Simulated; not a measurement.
Calculated with an electronic-structure code (gas phase, PBE0-D4/def2-TZVP geometries, no zero-point term in ΔE). CBS: MP2 limit from def2 TZ/QZ plus the TZ coupled-cluster correction, frozen cores. DFT in def2-TZVPP. B3LYP here is the variant with VWN-RPA as its local correlation; programs differ in this. One conformer a species, not always the lowest.

Consider the redistribution: `OC[SiH](O)[SiH3]` + `C=NB(F)F` → `OC[SiH](O)F` + `C=NB(F)[SiH3]`.

(1) Is it downhill or uphill in electronic energy at CCSD(T)/CBS, and by how much? (Estimate.)

(2) What do these levels give: PBE-D4, PBE0-D4, ωB97X-V, ωB97M-V, B2PLYP, PBE, r2SCAN, B3LYP, MP2/def2-TZVPP, HF/def2-QZVPP, HF/CBS(def2), MP2/CBS(def2)? (Best estimate.)

Largest T1 diagnostic among the species: 0.015.

Answers

(1) Computed: Downhill: ΔE = -0.21 eV.

(2) The calculation gave: PBE-D4 -0.14, PBE0-D4 -0.12, ωB97X-V -0.17, ωB97M-V -0.20, B2PLYP -0.22, PBE -0.16, r2SCAN -0.19, B3LYP -0.22, MP2/def2-TZVPP -0.21, HF/def2-QZVPP -0.14, HF/CBS(def2) -0.14, MP2/CBS(def2) -0.25 eV.

In def2-TZVPP, CCSD(T) changes the Hartree–Fock value by −0.04 eV (the triples alone add −0.00 eV) and MP2 changes it by −0.09 eV.

Wall-clock times of runs on species here (7 to 13 atoms): PBE-D4/def2-TZVPP single point (4 runs), 1.9 to 3.8 s each; CCSD(T)/def2-TZVPP single point (4 runs), 71 s to 5.1 min each. They ran on 2 to 4 threads of Arm Neoverse V1 or Arm Neoverse V2. The hosts were shared with other jobs. The program was a development build.
